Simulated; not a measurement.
Values are calculated unless marked as measured or tabulated.
Q: Isoelectronic series with 49 electrons, all held in the configuration [Kr] 4d10 5s2 5p1, which need not be the ground one along the series. Level of theory: scalar-relativistic Kohn-Sham, SCAN, spin-polarised, spherical densities, finite nucleus; open shells are filled with parallel spins first (spin-orbit coupling, left out, can overturn this in heavy ions); meta-GGA in the generalised Kohn-Sham scheme; Fermi nuclear charge, rms radius of each element as measured or else 0.836 A^(1/3) + 0.57 fm (a radial shooting solver on a logarithmic mesh with Libxc functionals). Total energies (hartree) and mean radii <r> (bohr):

ion,E (hartree),5p up,5s down
Ce9+,-8841.5591,1.470,1.351
Gd15+,-11199.1110,1.137,1.066
Ho18+,-12497.9618,1.025,0.9667
Ta24+,-15345.4506,0.8601,0.8154
Au30+,-18541.7242,0.7418,0.7043
At36+,-22109.4730,0.6523,0.6185
Ra39+,-24040.8779,0.6151,0.5823
Pa42+,-26076.9065,0.5818,0.5497
Pu45+,-28220.7515,0.5518,0.5200
Bk48+,-30480.2091,0.5246,0.4928
Fm51+,-32859.0881,0.4998,0.4678
Lr54+,-35365.2444,0.4771,0.4447
Sg57+,-38007.3041,0.4563,0.4232
Mt60+,-40793.5376,0.4370,0.4031

Estimate the row of Os27+.

A: E (hartree) -16898.6677; 5p up 0.7965; 5s down 0.7557.

Time and hardware: 15 timed runs behind this took 0.29 to 2.8 s of wall time each (median 0.35 s), on one thread (processor not recorded).
